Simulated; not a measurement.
The gradient vanishes at this geometry of H10Si5 (point group Cs).

```xyz
15

Si     1.3517     0.6654     0.4034
Si    -0.2329     2.1434    -0.4793
Si    -0.8856     0.5873     1.1415
Si    -2.2555    -1.2031     0.5348
Si     2.2017    -1.0475    -0.9359
H      2.3157     1.2644     1.3808
H     -0.6894     1.9284    -1.8854
H     -0.1623     3.5895    -0.1121
H     -1.1151     1.1447     2.5128
H     -3.6988    -0.8075     0.5682
H     -2.0573    -2.3722     1.4487
H     -1.8994    -1.6144    -0.8586
H      1.1138    -1.5092    -1.8529
H      2.6596    -2.2076    -0.1076
H      3.3538    -0.5613    -1.7588
```
Charge 0, spin multiplicity 1.

Problem. Is this stationary point a minimum or a saddle point for PBE/def2-TZVP, restricted as run? Give the evidence from the Hessian.

Solution. Minimum. Modes (cm⁻¹): 47, 48, 98, 99, 103, 104, 303, 322, 326, 375, 386, 436, 441, 447, 520, 521, 525, 554, 566, 609, 655, 662, 830, 841, 863, 899, 901, 906, 908, 2140, 2143, 2148, 2150, 2153, 2161, 2162, 2168, 2172, 2181. Another start of this set ends 24.2 kcal/mol lower at this level ([SiH2]1[SiH2][SiH2][SiH2][SiH2]1; C1).
